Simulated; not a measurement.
Values are calculated unless marked as measured or tabulated.
Species: Pa11+. Configuration: [Hg]. Level of theory: scalar-relativistic Kohn-Sham, PBE, spin-unpolarised, spherical densities, point nucleus (a radial shooting solver on a logarithmic mesh with Libxc functionals).

Radial electron density D(r) = 4 pi r^2 rho(r):

| r (bohr) | D(r) (e/bohr) |
|---|---|
| 0.002624 | 65.74 |
| 0.003472 | 85.30 |
| 0.00463 | 105.8 |
| 0.006127 | 122.3 |
| 0.008171 | 130.7 |
| 0.01081 | 128.1 |
| 0.01431 | 118.8 |
| 0.01908 | 115.8 |
| 0.02525 | 132.7 |
| 0.03367 | 164.5 |
| 0.04455 | 178.0 |
| 0.05942 | 156.4 |
| 0.07862 | 141.2 |
| 0.104 | 163.6 |
| 0.1387 | 161.4 |
| 0.1836 | 113.4 |
| 0.2448 | 110.5 |
| 0.324 | 118.9 |
| 0.4321 | 71.55 |
| 0.5717 | 40.71 |
| 0.7564 | 33.86 |
| 1.009 | 19.03 |
| 1.335 | 6.729 |
| 1.78 | 1.429 |
| 2.356 | 0.1363 |
| 3.142 | 0.002926 |

D(r) has 4 maxima, at r = 0.00871, 0.0431, 0.120, 0.297 bohr, and minima at 0.0176, 0.0761, 0.212 bohr, inside which lie 1.85, 10.88, 30.05 electrons.

Cost: the calculation behind this took 0.18 s on one thread (processor not recorded).
